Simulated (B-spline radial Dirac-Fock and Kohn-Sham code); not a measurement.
Photoelectron lines of Ra at 5170 eV

System: the Ra atom in the configuration 1s2 2s2 2p6 3s2 3p6 3d10 4s2 4p6 4d10 4f14 5s2 5p6 5d10 6s2 6p6 7s2.

The run's input, task.json:

```json
{"items": [{
  "Z": 88,
  "q": 0,
  "cfg": [[1, 0, 2], [2, 0, 2], [2, 1, 6], [3, 0, 2], [3, 1, 6], [3, 2, 10], [4, 0, 2], [4, 1, 6], [4, 2, 10], [4, 3, 14], [5, 0, 2], [5, 1, 6], [5, 2, 10], [6, 0, 2], [6, 1, 6], [7, 0, 2]],
  "A": 226,
  "rrms": 5.7211,
  "do": ["binding", "quiet", "photo"],
  "hv": [113.0, 120.0, 139.0, 417.0, 544.0, 2110.0, 3460.0, 4590.0, 4920.0, 5170.0, 5840.0, 9140.0, 9400.0, 13500.0, 15100.0, 15400.0, 20000.0, 45400.0, 65000.0, 66400.0, 81200.0, 91600.0, 124000.0, 141000.0]
}]}
```

Run with: `python xray_run.py task.json out`

Method: Dirac-Hartree-Slater photoionisation with all multipoles and Dirac-Fock thresholds. Computed with a radial finite-basis atomic code. The asymmetry parameter β is from the dipole term alone. Kinetic energies are from the vacuum level.

| subshell | electrons | binding (eV) | kinetic (eV) | σ (kb) | β |
| --- | --- | --- | --- | --- | --- |
| M1 (3s) | 2 | 4837.3 | 332.7 | 13.7 | 1.79 |
| M2 (3p1/2) | 2 | 4497.9 | 672.1 | 20.3 | 1.18 |
| M3 (3p3/2) | 4 | 3799.5 | 1370.5 | 49.1 | 1.36 |
| M4 (3d3/2) | 4 | 3258.2 | 1911.8 | 63.3 | 1.11 |
| M5 (3d5/2) | 6 | 3115.5 | 2054.5 | ? | ? |
| N1 (4s) | 2 | 1223.2 | 3946.8 | 4.75 | 1.84 |
| N2 (4p1/2) | 2 | 1072.1 | 4097.9 | 6.13 | 1.68 |
| N3 (4p3/2) | 4 | 892.8 | 4277.2 | 12.8 | 1.71 |
| N4 (4d3/2) | 4 | 649.2 | 4520.8 | 11.5 | 1.41 |
| N5 (4d5/2) | 6 | 615.9 | 4554.1 | 15.4 | 1.34 |
| N6 (4f5/2) | 6 | 294.8 | 4875.2 | 3.61 | 0.99 |
| N7 (4f7/2) | 8 | 286.9 | 4883.1 | 4.44 | 0.95 |
| O1 (5s) | 2 | 265.2 | 4904.8 | 1.22 | 1.85 |
| O2 (5p1/2) | 2 | 206.9 | 4963.1 | 1.42 | 1.72 |
| O3 (5p3/2) | 4 | 168.0 | 5002.0 | 2.82 | 1.75 |
| O4 (5d3/2) | 4 | 80.26 | 5089.7 | 1.93 | 1.44 |
| O5 (5d5/2) | 6 | 74.67 | 5095.3 | 2.56 | 1.35 |
| P1 (6s) | 2 | 42.33 | 5127.7 | 0.235 | 1.86 |
| P2 (6p1/2) | 2 | 24.78 | 5145.2 | 0.228 | 1.72 |
| P3 (6p3/2) | 4 | 18.80 | 5151.2 | 0.419 | 1.76 |
| Q1 (7s) | 2 | 4.35 | 5165.6 | 0.0222 | 1.86 |

Q: What are σ and β for M5 (3d5/2)?

A: σ = 85.3 kb, the largest of all subshells and 28 % of the total, and β = 1.18.

Run: 9.1 s of CPU time on 1 thread of Neoverse-V1 (shared host), peak memory 0.50 GiB.
